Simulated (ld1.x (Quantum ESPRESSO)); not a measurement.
# actinium: TM pseudisation with PBE, fully relativistic reference atom.

The input file (ld1.x (Quantum ESPRESSO) 7.5):

```
&input
   title='Ac', zed=89., rel=2, dft='PBE', iswitch=3,
   config='[Rn] 5f0 6d1 7s1.75 7p0.25', rel_dist='average',
   nld=7, rlderiv=3.05, eminld=-5.0, emaxld=5.0, deld=0.02
 /
 &inputp
   pseudotype=2, tm=.true., lloc=-2, rcloc=2.70,
   nlcc=.true., new_core_ps=.true., rcore=1.40,
   file_pseudopw='Ac.UPF', file_wfcaegen='ae.wfc', file_wfcncgen='nc.wfc', file_beta='beta', file_chi='chi'
 /
4
6S  1  0   2.00   0.00  2.80  2.80  0.0
6P  2  1   6.00   0.00  2.15  2.15  0.0
6D  3  2   1.00   0.00  2.65  2.65  0.0
5F  4  3   0.00   0.00  1.35  1.35  0.0
 &test
   configts(1)='5f0 6s2 6p6 6d1 7s1.75 7p0.25'
 /
```

Command:

```bash
ld1.x < Ac.in > Ac.out
```

Output (shortened: banner, matrices, multipoles, cross overlaps and the repeated all-electron block are left out):

```
Program LD1 v.7.5
 classical turning point too close to mesh           7           1           1
 classical turning point too close to mesh           7           1          -2
 state nlj           5           3   2.5000000000000000       not converged
 state nlj           5           3   3.5000000000000000       not converged
 state nlj           5           3   2.5000000000000000       not converged
 state nlj           5           3   3.5000000000000000       not converged
 state nlj           5           3   3.5000000000000000       not converged
 state nlj           5           3   3.5000000000000000       not converged
 state nlj           5           3   3.5000000000000000       not converged
 state nlj           5           3   3.5000000000000000       not converged
 state nlj           5           3   3.5000000000000000       not converged
     --------------------------- All-electron run ----------------------------

     Ac
     dirac relativistic calculation

     atomic number is 89.00
     dft =PBE   lsd =0 sic =0 latt =0  beta=0.20 tr2=1.0E-14
     Exchange-correlation= PBE
                           (   1   4   3   4   0   0   0)
     mesh =1289 r(mesh) = 100.62127 a.u. xmin = -7.00 dx = 0.01250
     1 Ry =  13.60569312 eV, c = 137.03599908

     n l j   nl                  e(Ry)          e(Ha)          e(eV)
     Spin orbit split results
     1 0 0.5 1S 1( 2.00)     -7856.3739     -3928.1870   -106891.4128
     2 0 0.5 2S 1( 2.00)     -1448.7471      -724.3735    -19711.2078
     2 1 0.5 2P 1( 2.00)     -1395.1227      -697.5613    -18981.6108
     2 1 1.5 2P 1( 4.00)     -1156.1467      -578.0734    -15730.1774
     3 0 0.5 3S 1( 2.00)      -361.1915      -180.5958     -4914.2609
     3 1 0.5 3P 1( 2.00)      -336.9214      -168.4607     -4584.0491
     3 1 1.5 3P 1( 4.00)      -282.3505      -141.1752     -3841.5738
     4 0 0.5 4S 1( 2.00)       -89.7406       -44.8703     -1220.9829
     4 1 0.5 4P 1( 2.00)       -78.9352       -39.4676     -1073.9677
     4 1 1.5 4P 1( 4.00)       -64.9569       -32.4784      -883.7832
     3 2 1.5 3D 1( 4.00)      -243.5923      -121.7961     -3314.2418
     3 2 2.5 3D 1( 6.00)      -232.3410      -116.1705     -3161.1597
     5 0 0.5 5S 1( 2.00)       -19.2471        -9.6236      -261.8706
     5 1 0.5 5P 1( 2.00)       -15.1869        -7.5935      -206.6289
     5 1 1.5 5P 1( 4.00)       -12.0531        -6.0265      -163.9906
     4 2 1.5 4D 1( 4.00)       -47.6513       -23.8256      -648.3283
     4 2 2.5 4D 1( 6.00)       -45.0615       -22.5307      -613.0926
     6 0 0.5 6S 1( 2.00)        -2.9896        -1.4948       -40.6756
     5 2 1.5 5D 1( 4.00)        -6.1501        -3.0751       -83.6768
     5 2 2.5 5D 1( 6.00)        -5.6967        -2.8483       -77.5075
     4 3 2.5 4F 1( 6.00)       -22.3866       -11.1933      -304.5848
     4 3 3.5 4F 1( 8.00)       -21.7343       -10.8672      -295.7108
     6 1 0.5 6P 1( 2.00)        -1.8668        -0.9334       -25.3985
     6 1 1.5 6P 1( 4.00)        -1.3737        -0.6869       -18.6903
     5 3 2.5 5F 1( 0.00)        -0.0307        -0.0153        -0.4174
     5 3 3.5 5F 1( 0.00)        -0.0006        -0.0003        -0.0079
     6 2 1.5 6D 1( 0.40)        -0.2002        -0.1001        -2.7232
     6 2 2.5 6D 1( 0.60)        -0.1718        -0.0859        -2.3369
     7 0 0.5 7S 1( 1.75)        -0.3044        -0.1522        -4.1418
     7 1 0.5 7P 1( 0.08)        -0.1270        -0.0635        -1.7285
     7 1 1.5 7P 1( 0.17)        -0.0901        -0.0450        -1.2254
     Averaged results
     1 0     1S 1( 2.00)     -7856.3739     -3928.1870   -106891.4128
     2 0     2S 1( 2.00)     -1448.7471      -724.3735    -19711.2078
     2 1     2P 1( 6.00)     -1235.8054      -617.9027    -16813.9885
     3 0     3S 1( 2.00)      -361.1915      -180.5958     -4914.2609
     3 1     3P 1( 6.00)      -300.5408      -150.2704     -4089.0656
     4 0     4S 1( 2.00)       -89.7406       -44.8703     -1220.9829
     4 1     4P 1( 6.00)       -69.6163       -34.8082      -947.1781
     3 2     3D 1(10.00)      -236.8415      -118.4207     -3222.3926
     5 0     5S 1( 2.00)       -19.2471        -9.6236      -261.8706
     5 1     5P 1( 6.00)       -13.0977        -6.5489      -178.2033
     4 2     4D 1(10.00)       -46.0974       -23.0487      -627.1869
     6 0     6S 1( 2.00)        -2.9896        -1.4948       -40.6756
     5 2     5D 1(10.00)        -5.8781        -2.9390       -79.9752
     4 3     4F 1(14.00)       -22.0139       -11.0069      -299.5139
     6 1     6P 1( 6.00)        -1.5381        -0.7690       -20.9264
     5 3     5F 1( 0.00)        -0.0135        -0.0067        -0.1834
     6 2     6D 1( 1.00)        -0.1831        -0.0916        -2.4915
     7 0     7S 1( 1.75)        -0.3044        -0.1522        -4.1418
     7 1     7P 1( 0.25)        -0.1024        -0.0512        -1.3931

     final scf error:  8.8E-15 reached in  31 iterations

     Etot =  -51572.132408 Ry,  -25786.066204 Ha, -701674.607240 eV

     Ekin =   62206.933999 Ry,   31103.467000 Ha,  846368.454115 eV
     Encl = -132251.253161 Ry,  -66125.626580 Ha,-1799369.965640 eV
     Eh   =   19373.287557 Ry,    9686.643779 Ha,  263587.005284 eV
     Exc  =    -901.100803 Ry,    -450.550402 Ha,  -12260.100999 eV

     normalization and overlap integrals

     s(1S/1S) =  1.000000  <r> =   0.0143  <r2> =    0.0003  r(max) =   0.0086
     s(2S/2S) =  1.000000  <r> =   0.0594  <r2> =    0.0042  r(max) =   0.0510
     s(2P/2P) =  1.000000  <r> =   0.0483  <r2> =    0.0030  r(max) =   0.0373
     s(2P/2P) =  1.000000  <r> =   0.0581  <r2> =    0.0041  r(max) =   0.0456
     s(3S/3S) =  1.000000  <r> =   0.1545  <r2> =    0.0275  r(max) =   0.1439
     s(3P/3P) =  1.000000  <r> =   0.1455  <r2> =    0.0248  r(max) =   0.1335
     s(3P/3P) =  1.000000  <r> =   0.1632  <r2> =    0.0310  r(max) =   0.1513
     s(4S/4S) =  1.000000  <r> =   0.3374  <r2> =    0.1287  r(max) =   0.3203
     s(4P/4P) =  1.000000  <r> =   0.3365  <r2> =    0.1290  r(max) =   0.3163
     s(4P/4P) =  1.000000  <r> =   0.3724  <r2> =    0.1575  r(max) =   0.3495
     s(3D/3D) =  1.000000  <r> =   0.1410  <r2> =    0.0233  r(max) =   0.1164
     s(3D/3D) =  1.000000  <r> =   0.1463  <r2> =    0.0250  r(max) =   0.1208
     s(5S/5S) =  1.000000  <r> =   0.7148  <r2> =    0.5713  r(max) =   0.6780
     s(5P/5P) =  1.000000  <r> =   0.7480  <r2> =    0.6285  r(max) =   0.6951
     s(5P/5P) =  1.000000  <r> =   0.8281  <r2> =    0.7699  r(max) =   0.7683
     s(4D/4D) =  1.000000  <r> =   0.3710  <r2> =    0.1587  r(max) =   0.3409
     s(4D/4D) =  1.000000  <r> =   0.3819  <r2> =    0.1680  r(max) =   0.3495
     s(6S/6S) =  1.000000  <r> =   1.6029  <r2> =    2.8705  r(max) =   1.4716
     s(5D/5D) =  1.000000  <r> =   0.9450  <r2> =    1.0157  r(max) =   0.8491
     s(5D/5D) =  1.000000  <r> =   0.9745  <r2> =    1.0804  r(max) =   0.8705
     s(4F/4F) =  1.000000  <r> =   0.3761  <r2> =    0.1666  r(max) =   0.3009
     s(4F/4F) =  1.000000  <r> =   0.3817  <r2> =    0.1714  r(max) =   0.3046
     s(6P/6P) =  1.000000  <r> =   1.8088  <r2> =    3.6796  r(max) =   1.6062
     s(6P/6P) =  1.000000  <r> =   2.0473  <r2> =    4.7237  r(max) =   1.7974
     s(5F/5F) =  1.000000  <r> =   2.1155  <r2> =    6.5073  r(max) =   1.2509
     s(5F/5F) =  1.000000  <r> =   2.3813  <r2> =    9.2549  r(max) =   1.2826
     s(6D/6D) =  1.000000  <r> =   3.4110  <r2> =   13.8440  r(max) =   2.5828
     s(6D/6D) =  1.000000  <r> =   3.6141  <r2> =   15.5905  r(max) =   2.7152
     s(7S/7S) =  1.000000  <r> =   4.3227  <r2> =   21.0758  r(max) =   3.7579
     s(7P/7P) =  1.000000  <r> =   5.6698  <r2> =   36.7448  r(max) =   4.7061
     s(7P/7P) =  1.000000  <r> =   6.5376  <r2> =   48.9405  r(max) =   5.3998

     ------------------------ End of All-electron run ------------------------

     --------------------- Generating NC pseudopotential ---------------------

      Generating local potential from pseudized AE potential:
      Matching radius rcloc =   2.7000
      Enforcing V''(0)=0 (lloc=-2)

      Local pseudo, rcloc= 2.681 Estimated cut-off energy=     4.50 Ry

      Computing core charge for nlcc:

       r > 1.42 : true rho core
      Core charge pseudized with two Bessel functions
      Integrated core pseudo-charge :  21.87

     Fully relativistic calculation: |psi|^2

     Wfc 6S LC norm =  0.99975792 SC norm =  0.00024197 missing  0.00000011

     Wfc 6P LC norm =  0.99981068 SC norm =  0.00018918 missing  0.00000014

     Wfc 6P LC norm =  0.99985154 SC norm =  0.00014746 missing  0.00000100

     Wfc 6D LC norm =  0.99994636 SC norm =  0.00005348 missing  0.00000016

     Wfc 6D LC norm =  0.99995235 SC norm =  0.00004246 missing  0.00000519

     Wfc 5F LC norm =  0.99982451 SC norm =  0.00017535 missing  0.00000014

     Wfc 5F LC norm =  0.99984122 SC norm =  0.00015609 missing  0.00000270

      Wfc   6S  rcut= 2.819  Using Troullier-Martins method

      Wfc   6P  rcut= 2.141  Using Troullier-Martins method

      Wfc   6P  rcut= 2.141  Using Troullier-Martins method

      Wfc   6D  rcut= 2.681  Using Troullier-Martins method

      Wfc   6D  rcut= 2.681  Using Troullier-Martins method

      Wfc   5F  rcut= 1.365  Using Troullier-Martins method

      Wfc   5F  rcut= 1.365  Using Troullier-Martins method

     ------------------- End of pseudopotential generation -------------------

 classical turning point too close to mesh           7           1           1
 classical turning point too close to mesh           7           1          -2
 state nlj           5           3   2.5000000000000000       not converged
 state nlj           5           3   3.5000000000000000       not converged
 state nlj           5           3   2.5000000000000000       not converged
 state nlj           5           3   3.5000000000000000       not converged
 state nlj           5           3   3.5000000000000000       not converged
 state nlj           5           3   3.5000000000000000       not converged
 state nlj           5           3   3.5000000000000000       not converged
 state nlj           5           3   3.5000000000000000       not converged
 state nlj           5           3   3.5000000000000000       not converged
     Computing logarithmic derivative in   3.05761

       Warning: n=1, l=0 expected 0 nodes, found 1
       Setting wfc to zero for this iteration
       (This warning will only be printed once per wavefunction)

       Warning: n=2, l=1 expected 0 nodes, found 1
       Setting wfc to zero for this iteration
       (This warning will only be printed once per wavefunction)

     Computing logarithmic derivative in   3.05761
     Computing the partial wave expansion
     R is outside the sphere for l=    0 j= 0.50
     R is outside the sphere for l=    1 j= 0.50
     R is outside the sphere for l=    1 j= 1.50
     R is outside the sphere for l=    2 j= 1.50
     R is outside the sphere for l=    2 j= 2.50
     R is outside the sphere for l=    3 j= 2.50
     R is outside the sphere for l=    3 j= 3.50

     ---------------------- Testing the pseudopotential ----------------------

     Ac
     dirac relativistic calculation

     atomic number is 89.00   valence charge is 11.00
     dft =PBE   lsd =0 sic =0 latt =0  beta=0.20 tr2=1.0E-14
     mesh =1289 r(mesh) = 100.62127 xmin = -7.00 dx = 0.01250

     n l  j  nl             e AE (Ry)       e PS (Ry)    De AE-PS (Ry)
     4 3 2.5 5F   1( 0.00)       -0.03068       -0.02637       -0.00431
     4 3 3.5 5F   1( 0.00)       -0.00058       -0.00018       -0.00041
     1 0 0.5 6S   1( 2.00)       -2.98960       -2.98490       -0.00470
     2 1 0.5 6P   1( 2.00)       -1.86676       -1.86225       -0.00450
     2 1 1.5 6P   1( 4.00)       -1.37371       -1.36941       -0.00431
     3 2 1.5 6D   1( 0.40)       -0.20015       -0.19717       -0.00298
     3 2 2.5 6D   1( 0.60)       -0.17176       -0.16894       -0.00282
     2 0 0.5 7S   1( 1.75)       -0.30442       -0.41067        0.10625  !
     3 1 0.5 7P   1( 0.08)       -0.12704       -0.12595       -0.00109
     3 1 1.5 7P   1( 0.17)       -0.09006       -0.09287        0.00280

     eps = 8.9E-15  iter = 22

     Etot =  -51572.132408 Ry,  -25786.066204 Ha, -701674.607240 eV
     Etotps =  -106.884621 Ry,     -53.442310 Ha,   -1454.239351 eV

     Ekin =      13.434449 Ry,       6.717224 Ha,     182.784989 eV
     Encl =    -108.442404 Ry,     -54.221202 Ha,   -1475.434066 eV
     Ehrt =      47.795896 Ry,      23.897948 Ha,     650.296288 eV
     Ecxc =     -55.825361 Ry,     -27.912680 Ha,    -759.542729 eV
     (Ecc =     -44.533616 Ry,     -22.266808 Ha,    -605.910711 eV)
     Epseu=      -3.847201 Ry,      -1.923600 Ha,     -52.343833 eV

     ---------------------- End of pseudopotential test ----------------------
```

A Bessel basis up to 400 Ry misses an occupied level by 0.04 Ry, so cutoffs and ghosts were not judged. The potential misses its own reference levels by up to 1.4 eV, so it is not fit for use. ld1.x takes every shell without a wave as core, so the model core holds the 7p, 7s electrons as well and exchange and correlation see them twice. This cancels in the reference configuration, but the file is broken for other ones, and its errors say nothing about a proper core correction.

Generation and configuration tests took about 6.5 s on one core of a shared server CPU.
